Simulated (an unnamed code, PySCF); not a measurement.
Breaking the N5–H6 bond in AlH6N (SMILES N.[AlH3]) (multiplicity 1 held, fragments rigid). Energies count from the point at 1.016 Å.
Geometry at that point (charge 0, multiplicity 1):
```json
[
 {"atom": "Al", "x (Å)": "-0.6463", "y (Å)": "-0.1085", "z (Å)": "0.4767"},
 {"atom": "H", "x (Å)": "0.0671", "y (Å)": "-0.8154", "z (Å)": "1.7178"},
 {"atom": "H", "x (Å)": "-1.0928", "y (Å)": "1.4142", "z (Å)": "0.6527"},
 {"atom": "H", "x (Å)": "-1.5252", "y (Å)": "-1.0271", "z (Å)": "-0.4891"},
 {"atom": "N", "x (Å)": "1.0080", "y (Å)": "0.1692", "z (Å)": "-0.7435"},
 {"atom": "H", "x (Å)": "0.7469", "y (Å)": "0.6228", "z (Å)": "-1.6143"},
 {"atom": "H", "x (Å)": "1.4448", "y (Å)": "-0.7187", "z (Å)": "-0.9734"},
 {"atom": "H", "x (Å)": "1.7049", "y (Å)": "0.7502", "z (Å)": "-0.2863"}
]
```

Unrestricted levels (U-) break spin symmetry where that is lower. Active spaces are followed from a long bond inwards. Curves can end on different states.

Frozen-core correlation. Rows in 3-21G, 6-31G* carry no dispersion term and start afresh at each structure (6-31G* with six Cartesian d functions). MP2/6-31G* freezes PySCF's default core.

Run with the unnamed code (Gaussian basis) for Hartree–Fock, density functionals and correlated methods; PySCF for 3-21G rows, 6-31G* rows. Values without a source in brackets are computed.

Other levels give for the energy at R = 3.251 Å: U-PBE/cc-pV(T+d)Z 114.33; U-B3LYP/cc-pV(T+d)Z 118.66; U-wB97X-V/cc-pV(T+d)Z 123.31; FIC-MRCISD+Q on CASSCF(2,2)/cc-pV(T+d)Z 123.06 kcal/mol.

Common cheap choices:

```json
[
 {"level": "R-HF/3-21G", "energy at R = 3.251 Å (kcal/mol)": "221.03"},
 {"level": "R-HF/6-31G*", "energy at R = 3.251 Å (kcal/mol)": "212.80"},
 {"level": "U-HF/6-31G*", "energy at R = 3.251 Å (kcal/mol)": "94.67"},
 {"level": "R-B3LYP/6-31G*", "energy at R = 3.251 Å (kcal/mol)": "156.38"},
 {"level": "R-MP2/6-31G*", "energy at R = 3.251 Å (kcal/mol)": "141.63"}
]
```

Doubts at one or more of the structures used: a restricted determinant that unrestricted orbitals would lower (R-HF/3-21G, R-HF/6-31G*, R-B3LYP/6-31G*, R-MP2/6-31G*); a spin-contaminated determinant (U-HF/6-31G*, U-PBE/cc-pV(T+d)Z, U-B3LYP/cc-pV(T+d)Z, U-wB97X-V/cc-pV(T+d)Z).

The unnamed code is a first-principles code.
